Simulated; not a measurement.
`C[SiH2][SiH2]Br` + NH₃ → `C[SiH2]N` + `[SiH3]Br`  (cleavage of the Si–Si bond)

Computed with an electronic-structure code on PBE0-D4/def2-TZVP structures; ΔE is electronic, products minus reactants. CCSD(T)/CBS is the MP2 limit (def2-TZVPP, def2-QZVPP) plus CCSD(T) − MP2 in def2-TZVPP, frozen cores. This one scheme is used for every species. Functionals use def2-TZVPP. For Br outer-core shells are correlated without core-valence functions, which leaves a few kJ/mol of doubt a bond. Scalar relativity is left out up to krypton. One conformer a species, not always the lowest.

CCSD(T)/CBS gives -41.2 kJ/mol.

Another level gave -47.6 kJ/mol. Which?
A. HF/def2-TZVPP
B. MP2/def2-TZVPP
C. PBE/def2-TZVPP
D. PBE-D4/def2-TZVPP

B. MP2/def2-TZVPP -47.6, PBE-D4 -22.4, PBE -26.9, HF/def2-TZVPP -64.4 kJ/mol.

Largest T1 diagnostic among the species: 0.009.

In def2-TZVPP, CCSD(T) changes the Hartree–Fock value by +22.5 kJ/mol (the triples alone add +3.4 kJ/mol) and MP2 changes it by +16.8 kJ/mol. From PBE to PBE0 (25 % exact exchange), in def2-TZVPP and without D4, ΔE moves by −5.9 kJ/mol. The D4 term adds +7.3 kJ/mol with B3LYP and +4.4 kJ/mol with PBE0; it sums over pairs of atoms, weighted by their polarisabilities, and B3LYP, whose exchange is more repulsive, gets the larger term.

B3LYP here is the variant with VWN-RPA as its local correlation; programs differ in this.

CCSD(T)/CBS has its own doubt, a few kJ/mol and more with outer-core shells, so smaller differences from it don't rank the levels.

Wall-clock times of runs on species here (4 to 11 atoms): PBE0-D4/def2-TZVPP single point (4 runs), 0.46 to 4.3 s each; PBE0-D4/def2-TZVP relaxation (4 runs), 2.4 to 32 s each; MP2/def2-QZVPP single point (2 runs), 18 to 29 s each; CCSD(T)/def2-QZVPP single point (2 runs), 10 to 89 s each. They ran on 2 to 4 threads of AMD EPYC 7R13 or Arm Neoverse V1 (where recorded). Some hosts were shared, so the times are rough. The program was a development build.
